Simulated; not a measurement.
Values are calculated unless marked as measured or tabulated.
Bk VII, configuration [Rn] 5f5. Level of theory: scalar-relativistic Kohn-Sham, exchange-only LDA, spin-polarised, spherical densities, point nucleus; open shells are filled with parallel spins first (spin-orbit coupling, left out, can overturn this in heavy ions) (a radial shooting solver on a logarithmic mesh with Libxc functionals).

Unscreened Slater integrals over Kohn-Sham orbitals (cm^-1). They are taken over the spin-up orbitals.

integral    value
F0(5f,5f)  190980
F2(5f,5f)   97350
F4(5f,5f)   64424
F6(5f,5f)   47616
F0(5f,6p)  150310
F2(5f,6p)   66719
G2(5f,6p)   39502
G4(5f,6p)   30375
F0(5f,6s)  169470
G3(5f,6s)   51123
F0(5f,5d)  215300
F2(5f,5d)  106230
F4(5f,5d)   69702
G1(5f,5d)  128810
G3(5f,5d)   80247
G5(5f,5d)   57535
F0(6p,6p)  132400
F2(6p,6p)   73049
F0(6p,6s)  142630
G1(6p,6s)   89545
F0(6p,5d)  159590
F2(6p,5d)   56020
G1(6p,5d)   16278
G3(6p,5d)   15904
F0(6s,6s)  157240
F0(6s,5d)  183590
G2(6s,5d)   32239
F0(5d,5d)  252810
F2(5d,5d)  134000
F4(5d,5d)   91574

Derived for the open shells (J is the average intra-shell exchange parameter used in DFT+U). 5f: F4/F2 = 0.662, F6/F2 = 0.489, J = (286 F2 + 195 F4 + 250 F6)/6435 = 8129 cm^-1.

Timing: the run behind this took 0.34 s of wall time on one thread (processor not recorded).
